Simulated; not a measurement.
Values are calculated unless marked as measured or tabulated.
Species: the promethium ion Pm3+. Configuration: [Kr] 4d10 4f4 5s1 5p6 6p1 (not the ground configuration). Code: a radial shooting solver on a logarithmic mesh with Libxc functionals. Model: Dirac Kohn-Sham, BLYP, spin-unpolarised, spherical densities, point nucleus; open shells fill j = l - 1/2 first.

X-ray form factor f0, the Fourier transform of the density (f0(0) = 58):

| sin(theta)/lambda (1/angstrom) | f0 (electrons) |
|---|---|
| 0.05 | 57.163 |
| 0.1 | 55.000 |
| 0.15 | 52.168 |
| 0.2 | 49.107 |
| 0.25 | 46.016 |
| 0.3 | 43.019 |
| 0.4 | 37.654 |
| 0.5 | 33.251 |
| 0.6 | 29.594 |
| 0.8 | 23.852 |
| 1 | 19.890 |
| 1.25 | 16.752 |
| 1.5 | 14.546 |
| 2 | 10.780 |

Time and hardware: the run behind this needed 0.13 s on one thread (processor not recorded).
